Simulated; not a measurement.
Values are calculated unless marked as measured or tabulated.
Q: The mean radii <r> (bohr) of the occupied orbitals of an atom or ion are listed with their occupations. Level of theory: scalar-relativistic Kohn-Sham, PBE, spin-polarised, spherical densities, point nucleus (a radial shooting solver on a logarithmic mesh with Libxc functionals).

orbital  occ.      <r>
1s down     1  0.01176
1s up       1  0.01176
2s up       1  0.04938
2s down     1  0.04938
2p up       3  0.04751
2p down     3  0.04751
3s up       1   0.1278
3s down     1   0.1278
3p up       3   0.1346
3p down     3   0.1346
3d up       5   0.1231
3d down     5   0.1231
4s up       1   0.2743
4s down     1   0.2743
4p up       3   0.3003
4p down     3   0.3003
4d up       5   0.3102
4d down     5   0.3102
4f up       7   0.2995
4f down     7   0.2995
5s up       1   0.5551
5s down     1   0.5546
5p up       3   0.6315
5p down     3   0.6308
5d up       5   0.7263
5d down     5   0.7258
6s up       1    1.195
6s down     1    1.200
6p up       3    1.479
6p down     3    1.489
5f up       7   0.9940
5f down     4    1.002

Name the element and its charge. Open shells, if any, are filled with parallel spins first.

A: Z = 101, mendelevium, charge +4: Md4+ in [Rn] 5f11. The 1s radius gives Z: for a bare nucleus <r> = (2 gamma + 1)/(2Z) with gamma = sqrt(1 - (Z/c)^2), 0.01164 bohr for Z = 101, and screening makes it slightly larger (0.01176 here). The occupations add up to 97, and the charge is Z minus that.

Cost: the calculation behind this took 0.4 s on one thread (processor not recorded).
